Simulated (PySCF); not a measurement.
Planning a geometry optimisation on `CC1=CC=CC(=O)C=C1`.

Method: PBE0-D3(BJ)/def2-SVP geometry optimisation, gas phase (PySCF 2.14.0). Work: geometry optimisation from a GFN2-xTB start, density fitting. The input is one job of a driver script: a line of settings, then coordinates in Å.

Input:
```
{"job": {"xc": "PBE0", "basis": "def2-SVP", "d3": "d3bj", "grid": 2, "kind": "geom"}, "charge": 0, "multiplicity": 1}
C      2.468418     0.381326    -0.079445
C      0.994577     0.102011    -0.038340
C      0.557621    -1.180523    -0.165159
C     -0.770681    -1.679507    -0.156205
C     -1.947158    -1.028391    -0.020808
C     -2.240423     0.387811     0.158801
O     -3.405274     0.758129     0.260178
C     -1.168266     1.378895     0.218083
C      0.172465     1.257342     0.136101
H      2.781173     0.877594     0.838754
H      3.046597    -0.531261    -0.195075
H      2.700005     1.047603    -0.910166
H      1.319809    -1.939998    -0.294624
H     -0.833977    -2.755264    -0.280497
H     -2.852788    -1.623839    -0.047848
H     -1.565867     2.378969     0.352928
H      0.736770     2.181133     0.213412
```

Hardware: one thread of an Intel Xeon 6975P-C, shared host with 192 logical CPUs at a one-minute load of 89. PySCF's memory limit was set to 1600 MB.

Q: How large is the basis?

A: 166 functions.

Question: Which is nearest to the wall time?
A. 7.1 min
B. 53 min
C. 6.6 s
D. 53 s

Answer: D. The run took 53 s. The run took 5 energy-and-gradient evaluations and 39 SCF cycles, 11 s an evaluation on average.

Q: Estimate the peak memory.

A: About 0.77 GiB. Peak memory is the resident size of the whole Python process, interpreter and libraries included.

Q: At this speed, how long would 5000 such jobs take on 8 cores, one job a core?

A: 5000/8 gives 625 rounds of 53 s, about 9.2 h of wall time and 74 core-hours, if the jobs don't slow each other.

The output:
```
step   0  E = -384.13808928  max force = 0.009633
step   1  E = -384.13947674  max force = 0.001638
step   2  E = -384.13948447  max force = 0.000603
step   3  E = -384.13948822  max force = 0.000550
step   4  E = -384.13948990  max force = 0.000093
optimisation converged
```

Energies in Eh; «max force» is the largest Cartesian gradient component in Eh/bohr.

Other jobs ran on the host; a repeat could differ by tens of per cent or more.

The run converged: final energy -384.13949 Eh after 4 steps; dipole 4.81 D.
